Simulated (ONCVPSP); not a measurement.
# U (Z = 92) ONCV: all-electron and pseudo phase curves

```json
{
 "Element": "U",
 "Generator": "ONCVPSP 4.0.1",
 "Type": "optimised norm-conserving Vanderbilt (ONCV)",
 "Functional": "PBE",
 "Relativity": "scalar-relativistic",
 "Frozen core": "[Xe] 4f14 5d10",
 "Valence charge": "14",
 "Reference configuration": "5f3 6s2 6p6 (charge +3)",
 "Partial waves": "6s: rc 2.30 bohr, ncon 4, nbas 8, qcut 5.3 1/bohr, 2 projectors, debl 2.1 Ha; 6p: rc 2.00 bohr, ncon 4, nbas 7, qcut 3.9 1/bohr, 2 projectors, debl 0.6 Ha; d scattering state at 0.07 Ha: rc 1.80 bohr, ncon 3, nbas 8, qcut 6 1/bohr, 2 projectors, debl 3 Ha; 5f: rc 2.00 bohr, ncon 3, nbas 7, qcut 7 1/bohr, 2 projectors, debl 3.3 Ha",
 "Local potential": "polynomial inside 1.70 bohr (lpopt 3, dvloc0 -2.5 Ha)",
 "Core correction": "none"
}
```

In the s channel the program set the typed energies aside and used -2.590, 0.050 Ha. In the p channel the program set the typed energies aside and used -1.672, 0.250 Ha. In the d channel the program set the typed energies aside and used 0.050, 3.050 Ha.

The phase is arctan(r·R′/R) of the radial function R(r), unwrapped; energies in Ha, scanned from -4 to 5 Ha. A pole is an energy at which the radial function vanishes at the test radius. The pseudo phase is shifted by a multiple of π to meet the all-electron one at the reference energy, and phase errors are pseudo minus all-electron; the curves can meet again beyond the range given. Levels narrower than the energy grid can be missing from the lists of poles.

| channel | radius (bohr) | reference energy (Ha) | poles, all-electron | poles, pseudo | unbroken range about the reference energy with phases within 0.05 rad | phase error 1 Ha above the reference energy (rad) |
| --- | --- | --- | --- | --- | --- | --- |
| s | 2.33 | -2.59 | -2.34, 2.86 | -2.34, 1.00, 2.89 | below 1.0 | -0.000 |
| p | 2.03 | -1.67 | -0.39 | -0.39, 4.20 | below 2.2 | -0.000 |
| d | 1.82 | 0.05 | 3.06 | 3.06 | above -3.2 | -0.001 |
| f | 2.03 | -0.95 | -0.55, 4.49 | -0.55, 4.60 | the whole range | +0.003 |

Note: no bound ghost flagged; GHOST(+) flagged for s at 27.7 eV, p at 113.9 eV, d at 168.7 eV.

Phases in the d channel:

```json
{"E (Ha)": "-3.98", "all-electron": "1.381", "pseudo": "1.277"}
{"E (Ha)": "-3.74", "all-electron": "1.337", "pseudo": "1.260"}
{"E (Ha)": "-3.50", "all-electron": "1.303", "pseudo": "1.241"}
{"E (Ha)": "-3.26", "all-electron": "1.271", "pseudo": "1.219"}
{"E (Ha)": "-3.02", "all-electron": "1.238", "pseudo": "1.192"}
{"E (Ha)": "-2.78", "all-electron": "1.201", "pseudo": "1.160"}
{"E (Ha)": "-2.54", "all-electron": "1.158", "pseudo": "1.120"}
{"E (Ha)": "-2.30", "all-electron": "1.105", "pseudo": "1.070"}
{"E (Ha)": "-2.06", "all-electron": "1.038", "pseudo": "1.004"}
{"E (Ha)": "-1.82", "all-electron": "0.949", "pseudo": "0.915"}
{"E (Ha)": "-1.58", "all-electron": "0.825", "pseudo": "0.792"}
{"E (Ha)": "-1.34", "all-electron": "0.647", "pseudo": "0.615"}
{"E (Ha)": "-1.10", "all-electron": "0.389", "pseudo": "0.360"}
{"E (Ha)": "-0.86", "all-electron": "0.040", "pseudo": "0.020"}
{"E (Ha)": "-0.62", "all-electron": "-0.343", "pseudo": "-0.353"}
{"E (Ha)": "-0.38", "all-electron": "-0.669", "pseudo": "-0.672"}
{"E (Ha)": "-0.14", "all-electron": "-0.903", "pseudo": "-0.903"}
{"E (Ha)": "0.10", "all-electron": "-1.063", "pseudo": "-1.063"}
{"E (Ha)": "0.34", "all-electron": "-1.175", "pseudo": "-1.176"}
{"E (Ha)": "0.58", "all-electron": "-1.257", "pseudo": "-1.258"}
{"E (Ha)": "0.82", "all-electron": "-1.319", "pseudo": "-1.320"}
{"E (Ha)": "1.06", "all-electron": "-1.367", "pseudo": "-1.368"}
{"E (Ha)": "1.30", "all-electron": "-1.407", "pseudo": "-1.407"}
{"E (Ha)": "1.54", "all-electron": "-1.439", "pseudo": "-1.440"}
{"E (Ha)": "1.78", "all-electron": "-1.466", "pseudo": "-1.467"}
{"E (Ha)": "2.02", "all-electron": "-1.490", "pseudo": "-1.491"}
{"E (Ha)": "2.26", "all-electron": "-1.512", "pseudo": "-1.512"}
{"E (Ha)": "2.50", "all-electron": "-1.531", "pseudo": "-1.531"}
{"E (Ha)": "2.74", "all-electron": "-1.549", "pseudo": "-1.549"}
{"E (Ha)": "2.98", "all-electron": "-1.565", "pseudo": "-1.565"}
{"E (Ha)": "3.22", "all-electron": "-1.581", "pseudo": "-1.581"}
{"E (Ha)": "3.46", "all-electron": "-1.597", "pseudo": "-1.597"}
{"E (Ha)": "3.70", "all-electron": "-1.612", "pseudo": "-1.613"}
{"E (Ha)": "3.94", "all-electron": "-1.627", "pseudo": "-1.630"}
{"E (Ha)": "4.18", "all-electron": "-1.643", "pseudo": "-1.648"}
{"E (Ha)": "4.42", "all-electron": "-1.660", "pseudo": "-1.670"}
{"E (Ha)": "4.66", "all-electron": "-1.679", "pseudo": "-1.696"}
{"E (Ha)": "4.90", "all-electron": "-1.698", "pseudo": "-1.733"}
```

The phases are scanned on a grid, which can step over a narrow ghost, so a range of agreement may be shorter than given.

Time and hardware: the ONCVPSP run behind this took 6.2 s of wall time on one thread (processor not recorded).
